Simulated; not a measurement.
The numbers below are computed, except where a source is named.
All-electron atom: the uranium ion U25+ in [Kr] 4d10 4f14 5s2 5p5 (the NIST ground configuration).

Level of theory: non-relativistic Kohn-Sham, PBE, spin-polarised, spherical densities, point nucleus; open shells are filled with parallel spins first (spin-orbit coupling, left out, can overturn this in heavy ions); relativity is left out, which matters for an element this heavy (a radial shooting solver on a logarithmic mesh with Libxc functionals).

Energy parts (eV):
part                       energy
total                  -691870.69
kinetic                 691758.89
electron-nucleus      -1598861.66
Hartree                 226408.11
exchange-correlation    -11176.04

Orbitals (lengths in bohr, moments of r in powers of bohr):
| orbital | occ. | eigenvalue (eV) | <r^4> | <r^2> | <r> |
|---|---|---|---|---|---|
| 1s up | 1 | -101083.6 | 3.278e-07 | 0.0003609 | 0.01644 |
| 1s down | 1 | -101083.3 | 3.278e-07 | 0.0003609 | 0.01644 |
| 2s up | 1 | -18044.18 | 0.00005126 | 0.005540 | 0.06878 |
| 2s down | 1 | -18044.04 | 0.00005126 | 0.005540 | 0.06878 |
| 2p up | 3 | -17478.85 | 0.00003177 | 0.004067 | 0.05800 |
| 2p down | 3 | -17478.61 | 0.00003177 | 0.004067 | 0.05800 |
| 3s up | 1 | -4999.154 | 0.001644 | 0.03334 | 0.1711 |
| 3s down | 1 | -4998.986 | 0.001644 | 0.03333 | 0.1711 |
| 3p up | 3 | -4723.041 | 0.001425 | 0.03040 | 0.1623 |
| 3p down | 3 | -4722.830 | 0.001425 | 0.03040 | 0.1623 |
| 3d up | 5 | -4208.180 | 0.0009084 | 0.02299 | 0.1406 |
| 3d down | 5 | -4207.974 | 0.0009084 | 0.02299 | 0.1406 |
| 4s up | 1 | -1698.730 | 0.03096 | 0.1481 | 0.3631 |
| 4s down | 1 | -1698.393 | 0.03092 | 0.1481 | 0.3631 |
| 4p up | 3 | -1571.003 | 0.03166 | 0.1483 | 0.3621 |
| 4p down | 3 | -1570.639 | 0.03162 | 0.1483 | 0.3621 |
| 4d up | 5 | -1333.243 | 0.03235 | 0.1462 | 0.3572 |
| 4d down | 5 | -1332.859 | 0.03229 | 0.1461 | 0.3571 |
| 4f up | 7 | -1004.426 | 0.03111 | 0.1348 | 0.3410 |
| 4f down | 7 | -1004.035 | 0.03100 | 0.1347 | 0.3409 |
| 5s up | 1 | -780.8508 | 0.3966 | 0.5423 | 0.6986 |
| 5s down | 1 | -778.7184 | 0.3969 | 0.5423 | 0.6986 |
| 5p up | 3 | -726.8195 | 0.4416 | 0.5699 | 0.7151 |
| 5p down | 2 | -724.6923 | 0.4423 | 0.5702 | 0.7152 |

The highest occupied level is 5p down at -724.69 eV. The electron density at the nucleus is 5.622e+05 e/bohr^3. Summed over all electrons, <r^2> = 8.984 bohr^2, which gives a Langevin (diamagnetic) susceptibility term of -7.12 x 10^-6 cm^3/mol. For comparison, the ionisation energy in NIST's Atomic Spectra Database is 770 eV (theoretical). In exact Kohn-Sham theory the highest level is minus the ionisation energy; the functional's error, spin-orbit coupling or QED terms that a run lacks, the filling of open shells and the uncertainty of a tabulated value can all part the two. The spin density at the nucleus is -1.2248 e/bohr^3 (1s -0.8114, 2s 0.1077, 3s 0.2024, 4s -0.0788, 5s -0.6447). Virial ratio -V/T = 2.00016.

Cost: the run behind this took 0.22 s (wall time) on one thread (processor not recorded).
